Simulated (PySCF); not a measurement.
Isomers of C5H9F3Ge, mass 199.987 u with the commonest isotopes. Computed with PySCF, PBE0-D3(BJ)/def2-SVP geometry optimisation, gas phase. One conformer each, none proved a minimum here; rigid rotors.

**Question.** Order these by radius of gyration √(Σ m r²/M), largest first.
A. `[F:1][C:2]([F:3])([F:4])[CH2:5][CH:6]1[CH2:7][GeH2:8][CH2:9]1` with C2–C5–C6–C7 68°, C5–C6–C7–Ge8 149°, C6–C7–Ge8–C9 -18°, C7–Ge8–C9–C6 18°, C5–C6–C9–Ge8 -150°
B. `[F:1][C:2]([F:3])([F:4])[C@@H:5]1[CH2:6][CH2:7][CH2:8][GeH2:9]1` with C2–C5–C6–C7 -88°, C5–C6–C7–C8 -50°, C6–C7–C8–Ge9 38°, C7–C8–Ge9–C5 -16°
C. `[F:1][C:2]([F:3])([F:4])[GeH2:5][CH:6]1[CH2:7][CH2:8][CH2:9]1` with C2–Ge5–C6–C7 -166°, Ge5–C6–C7–C8 99°, C6–C7–C8–C9 17°, C7–C8–C9–C6 -17°, Ge5–C6–C9–C8 -99°
D. `[CH3:1][C:2]1([C:3]([F:4])([F:5])[F:6])[CH2:7][GeH2:8][CH2:9]1` with C1–C2–C7–Ge8 137°, C2–C7–Ge8–C9 -11°, C7–Ge8–C9–C2 11°, C1–C2–C9–Ge8 -137°

**Answer.** A (2.466 Å), C (2.048 Å), D (1.985 Å), B (1.945 Å).

**Question.** Order these by rotational constant C, largest first.
A. `[F:1][C:2]([F:3])([F:4])[GeH2:5][CH:6]1[CH2:7][CH2:8][CH2:9]1` with C2–Ge5–C6–C7 -166°, Ge5–C6–C7–C8 99°, C6–C7–C8–C9 17°, C7–C8–C9–C6 -17°, Ge5–C6–C9–C8 -99°
B. `[F:1][C:2]([F:3])([F:4])[CH2:5][CH:6]1[CH2:7][GeH2:8][CH2:9]1` with C2–C5–C6–C7 68°, C5–C6–C7–Ge8 149°, C6–C7–Ge8–C9 -18°, C7–Ge8–C9–C6 18°, C5–C6–C9–Ge8 -150°
C. `[CH3:1][C:2]1([C:3]([F:4])([F:5])[F:6])[CH2:7][GeH2:8][CH2:9]1` with C1–C2–C7–Ge8 137°, C2–C7–Ge8–C9 -11°, C7–Ge8–C9–C2 11°, C1–C2–C9–Ge8 -137°

**Answer.** C (728.6 MHz), A (657.8 MHz), B (435.6 MHz).

**Question.** Order these by rotational constant A, largest first.
A. `[F:1][C:2]([F:3])([F:4])[C@@H:5]1[CH2:6][CH2:7][CH2:8][GeH2:9]1` with C2–C5–C6–C7 -88°, C5–C6–C7–C8 -50°, C6–C7–C8–Ge9 38°, C7–C8–Ge9–C5 -16°
B. `[F:1][C:2]([F:3])([F:4])[CH2:5][CH:6]1[CH2:7][GeH2:8][CH2:9]1` with C2–C5–C6–C7 68°, C5–C6–C7–Ge8 149°, C6–C7–Ge8–C9 -18°, C7–Ge8–C9–C6 18°, C5–C6–C9–Ge8 -150°
C. `[CH2:1]=[C:2]([CH2:3][GeH3:4])[CH2:5][C:6]([F:7])([F:8])[F:9]` with C1–C2–C3–Ge4 99°, C1–C2–C5–C6 98°
D. `[CH3:1][C:2]1([C:3]([F:4])([F:5])[F:6])[CH2:7][GeH2:8][CH2:9]1` with C1–C2–C7–Ge8 137°, C2–C7–Ge8–C9 -11°, C7–Ge8–C9–C2 11°, C1–C2–C9–Ge8 -137°
E. `[F:1][C:2]([F:3])([F:4])[GeH2:5][CH:6]1[CH2:7][CH2:8][CH2:9]1` with C2–Ge5–C6–C7 -166°, Ge5–C6–C7–C8 99°, C6–C7–C8–C9 17°, C7–C8–C9–C6 -17°, Ge5–C6–C9–C8 -99°

**Answer.** B (3268 MHz), E (2256 MHz), C (2184 MHz), D (2078 MHz), A (1842 MHz).

```
                        SMILES  point group  Ia (u·Å²)  Ib (u·Å²)  Ic (u·Å²)      κ  μa (D)  μb (D)  μc (D)
  FC(F)(F)CC1[CH2][GeH2][CH2]1           C1     154.64    1117.24    1160.08  -0.99    1.65    1.08    0.61
CC1(C(F)(F)F)[CH2][GeH2][CH2]1           Cs     243.17     639.40     693.59  -0.91    1.21    1.63    0.00
 FC(F)(F)[C@@H]1CC[CH2][GeH2]1           C1     274.39     551.81     687.69  -0.67    2.09    0.93    0.92
     F[C](F)(F)[GeH2][CH]1CCC1           C1     223.99     686.05     768.33  -0.90    2.49    0.60    0.20
     C=C([CH2][GeH3])CC(F)(F)F           C1     231.43    1042.49    1141.09  -0.95    1.45    0.59    0.51
```

Timing: 5 timed runs behind this (PBE0-D3(BJ)/def2-SVP geometry optimisation; inputs of 18 atoms) took 2.7 to 7.4 min of wall time each (median 4 min), on one thread of various Arm Neoverse processors. The hosts were shared, so the times are rough.
